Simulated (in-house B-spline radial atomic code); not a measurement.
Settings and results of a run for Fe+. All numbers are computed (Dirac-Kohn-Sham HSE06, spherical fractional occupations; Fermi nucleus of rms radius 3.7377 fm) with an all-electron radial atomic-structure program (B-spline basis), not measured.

Command:
```bash
python run_scf.py task.json out
```
Settings (nuclear radius in fm, mass in u):
```
Z                26
configuration    [Ar] 3d6 4s1
hamiltonian      dirac
method           hse06
spin_polarised   False
nucleus          fermi
rms_radius       3.7377
atomic_mass      55.93494
speed_of_light   137.035999084
```

Output (hartree, bohr):
```
 radial grid: 82 intervals, B-splines of order 8, outer radius 60 bohr

 iter        energy (Eh)    residual
    1       -1260.571893    4.11e-01
    2       -1264.058645    5.52e-01
    3       -1271.615874    7.70e-02
    4       -1271.938268    3.07e-02
    5       -1271.960449    1.05e-02
    6       -1271.961925    5.53e-03
    7       -1271.963195    8.83e-04
    8       -1271.963218    1.13e-05
    9       -1271.963218    2.55e-06
   10       -1271.963218    3.44e-08

 total energy                     -1271.96322
 kinetic                            1289.5804
 electron-nucleus                  -3036.1709
 Hartree                             529.8113
 exact exchange                      -12.9774
 exchange-correlation                -42.2066

 first-order corrections (not in the total)
   Gaunt                             0.5135
   retardation                      -0.0453
   frequency dependence             -0.0012
   self-energy                       0.3410
   Uehling                          -0.0288
   Wichmann-Kroll                    0.0002
   recoil                            0.0096

 orbital      occ     eigenvalue          <r>       <r^2>       <1/r>     <1/r^3>     <1/r^2>       r_max    small
 1s1/2      2.000      -259.1677    0.0584397   0.0045934     25.9823           -     1384.24     0.03826  8.75e-03
 2s1/2      2.000       -31.0520      0.26626    0.083763     5.59021           -     132.427      0.2222  1.61e-03
 2p1/2      2.000       -26.7788      0.23327    0.066955     5.52684           -     42.8625      0.1782  1.59e-03
 2p3/2      4.000       -26.3182     0.236286   0.0685637     5.42896     469.182     40.4814      0.1807  1.57e-03
 3s1/2      2.000        -3.9953     0.809532    0.756302     1.74893           -     19.6065      0.7004  3.47e-04
 3p1/2      2.000        -2.7219     0.850968    0.853808      1.6185           -      5.9534       0.709  3.07e-04
 3p3/2      4.000        -2.6641     0.860114    0.872222     1.59643     57.9558     5.63232      0.7162  3.01e-04
 3d3/2      2.400        -0.6138      1.11373     1.63801     1.21524     4.97044     2.04626      0.7165  1.89e-04
 3d5/2      3.600        -0.6081       1.1197     1.65626     1.20911     5.14036     2.02484      0.7192  1.88e-04
 4s1/2      1.000        -0.4510       2.7404     8.59852    0.471572           -      1.6022       2.304  3.61e-05
```


For the Dirac Hamiltonian the kinetic term is c α·p + (β - 1)c².

Caution: exact exchange at fractional occupations of open shells leaves self-interaction of up to several eV.

The run behind this took 1.9 s (wall time) on one thread (processor not recorded).
